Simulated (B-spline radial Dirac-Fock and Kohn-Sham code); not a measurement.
**Magnetic form factor of the 5f shell of Md⁷⁺**

System: Md⁷⁺, [Rn] 5f8.

Input file task.json (cfg lists n, l and occupation; rrms is the nuclear radius in fm):

```json
{"items": [{
  "Z": 101,
  "q": 7,
  "cfg": [[1, 0, 2], [2, 0, 2], [2, 1, 6], [3, 0, 2], [3, 1, 6], [3, 2, 10], [4, 0, 2], [4, 1, 6], [4, 2, 10], [4, 3, 14], [5, 0, 2], [5, 1, 6], [5, 2, 10], [5, 3, 8], [6, 0, 2], [6, 1, 6]],
  "A": 258,
  "rrms": 5.8921,
  "do": ["scatter"],
  "s": [0.0, 0.05, 0.06, 0.07, 0.09, 0.11, 0.13, 0.16, 0.2, 0.24, 0.29, 0.36, 0.44, 0.53, 0.65, 0.79, 0.97, 1.18, 1.44, 1.76, 2.14, 2.62, 3.19],
  "pz": [0, 0.1, 0.2, 0.3, 0.4, 0.5, 0.6, 0.8, 1.0, 1.2, 1.4, 1.6, 1.8, 2.0, 2.5, 3.0, 4.0, 5.0, 7.0, 10.0, 15.0, 20.0, 30.0, 40.0, 60.0, 100.0],
  "hv_scatter": [1000, 2000, 5000, 8047.8, 10000, 20000, 30000, 200000]
}]}
```

Command: `python xray_run.py task.json out`

Level of theory: Dirac-Fock densities; a radial B-spline solver. ⟨j_K⟩ is the integral of the 5f radial density with the spherical Bessel function j_K(4πsr), s = sin θ/λ.

Hund's rules give S = 3, L = 3, J = 6 for 5f8, so g = 1.500, and the dipole approximation is F = ⟨j0⟩ + C₂⟨j2⟩ with C₂ = (2 − g)/g = 0.333.

| s (Å⁻¹) | ⟨j0⟩ | ⟨j2⟩ | ⟨j4⟩ | ⟨j6⟩ | F (dipole) |
| --- | --- | --- | --- | --- | --- |
| 0 | 1.0000 | 0.0000 | 0.0000 | 0.0000 | 1.0000 |
| 0.05 | 0.9821 | 0.0071 | 0.0000 | 0.0000 | 0.9845 |
| 0.06 | 0.9744 | 0.0102 | 0.0000 | 0.0000 | 0.9778 |
| 0.07 | 0.9653 | 0.0138 | 0.0001 | 0.0000 | 0.9699 |
| 0.09 | 0.9433 | 0.0224 | 0.0002 | 0.0000 | 0.9508 |
| 0.11 | 0.9165 | 0.0328 | 0.0005 | 0.0000 | 0.9274 |
| 0.13 | 0.8853 | 0.0447 | 0.0009 | 0.0000 | 0.9002 |
| 0.16 | 0.8315 | 0.0648 | 0.0019 | 0.0000 | 0.8531 |
| 0.2 | 0.7493 | 0.0942 | 0.0043 | 0.0001 | 0.7807 |
| 0.24 | 0.6596 | 0.1244 | 0.0083 | 0.0004 | 0.7010 |
| 0.29 | 0.5435 | 0.1599 | 0.0155 | 0.0010 | 0.5968 |
| 0.36 | 0.3873 | 0.1993 | 0.0301 | 0.0029 | 0.4537 |
| 0.44 | 0.2346 | 0.2237 | 0.0511 | 0.0072 | 0.3091 |
| 0.53 | 0.1079 | 0.2242 | 0.0760 | 0.0153 | 0.1826 |
| 0.65 | 0.0116 | 0.1914 | 0.1030 | 0.0301 | 0.0754 |
| 0.79 | -0.0246 | 0.1319 | 0.1173 | 0.0491 | 0.0194 |
| 0.97 | -0.0129 | 0.0611 | 0.1091 | 0.0676 | 0.0075 |
| 1.18 | 0.0162 | 0.0120 | 0.0783 | 0.0740 | 0.0202 |
| 1.44 | 0.0331 | -0.0053 | 0.0380 | 0.0630 | 0.0314 |

Radial moments of the shell: ⟨r²⟩ = 0.9779, ⟨r⁴⟩ = 1.600, ⟨r⁶⟩ = 4.085 in powers of bohr.

Values without a named source are computed, but for edge energies of neutral atoms, which are taken from tables.
